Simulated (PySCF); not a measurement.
**Changing a parent structure: oligomers**

All values: TDA CAM-B3LYP/6-31G*, gas phase, PySCF SCF with an in-house response code, fitting set def2-universal-JFIT up to Ne and JKFIT beyond, grid level 1 (kernel 0), vertical, one conformer each, geometries GFN2-xTB; core orbitals frozen in the response, virtual orbitals above 1.5 Eh left out. The lowest 6 singlets were sought, and the brightest is taken among them. The runs took 3 to 30 CPU minutes each on shared server CPUs.

Without diffuse functions Rydberg states are missing, so unbound LUMOs, wide gaps and states within about 2 eV of the ionisation energy come out too high, and electron affinities are rough. The basis has no diffuse functions, so the polarisability comes out too low.

Parent: C13H32Si2 (one of a series of oligomers), SMILES C[Si](C)(C)CCCCCCC[Si](C)(C)C.

The HOMO-LUMO gap is 12.09 eV and the S1 is 8.99 eV. The T1 (TDA) is 8.54 eV. The LUMO is 3.34 eV and the polarisability is 176 bohr³.

Question: One of these relatives shows the changes HOMO-LUMO gap -0.13 eV, S1 -0.06 eV, T1 (TDA) -0.11 eV, LUMO -0.31 eV, polarisability +246 bohr³ against the parent. Which?
A. C[Si](C)(C)CCCCCCCCCC[Si](C)(C)C
B. C[Si](C)(C)CCCCCCCC[Si](C)(C)C
C. C[Si](C)(C)CCCCCCCCCCCCCCCC[Si](C)(C)C
D. C[Si](C)(C)CCCCCCCCCCCCCCCCCCCCCCCCCCCCCCC[Si](C)(C)C
E. C[Si](C)(C)CCCCCCCCCCCCCCCCCCCCCCC[Si](C)(C)C
F. C[Si](C)(C)CCCCCCCCC[Si](C)(C)C

Answer: D.

Question: Give the changes for all of them.

Answer: 
```json
{"relative": "C[Si](C)(C)CCCCCCCCCCCCCCCCCCCCCCC[Si](C)(C)C", "change of HOMO-LUMO gap / eV": "-0.25", "change of S1 / eV": "-0.07", "change of T1 (TDA) / eV": "-0.12", "change of LUMO / eV": "-0.26", "change of polarisability / bohr³": "+164"}
{"relative": "C[Si](C)(C)CCCCCCCCC[Si](C)(C)C", "change of HOMO-LUMO gap / eV": "+0.01", "change of S1 / eV": "0.00", "change of T1 (TDA) / eV": "0.00", "change of LUMO / eV": "-0.01", "change of polarisability / bohr³": "+21"}
{"relative": "C[Si](C)(C)CCCCCCCC[Si](C)(C)C", "change of HOMO-LUMO gap / eV": "-0.22", "change of S1 / eV": "-0.12", "change of T1 (TDA) / eV": "-0.08", "change of LUMO / eV": "-0.21", "change of polarisability / bohr³": "+9"}
{"relative": "C[Si](C)(C)CCCCCCCCCCCCCCCCCCCCCCCCCCCCCCC[Si](C)(C)C", "change of HOMO-LUMO gap / eV": "-0.13", "change of S1 / eV": "-0.06", "change of T1 (TDA) / eV": "-0.11", "change of LUMO / eV": "-0.31", "change of polarisability / bohr³": "+246"}
{"relative": "C[Si](C)(C)CCCCCCCCCC[Si](C)(C)C", "change of HOMO-LUMO gap / eV": "-0.04", "change of S1 / eV": "-0.02", "change of T1 (TDA) / eV": "-0.02", "change of LUMO / eV": "0.00", "change of polarisability / bohr³": "+32"}
{"relative": "C[Si](C)(C)CCCCCCCCCCCCCCCC[Si](C)(C)C", "change of HOMO-LUMO gap / eV": "-0.24", "change of S1 / eV": "-0.13", "change of T1 (TDA) / eV": "-0.16", "change of LUMO / eV": "-0.24", "change of polarisability / bohr³": "+93"}
```

Hardware used for the timed run behind this: 4 threads of AMD EPYC 9R45. The host was shared with other jobs.
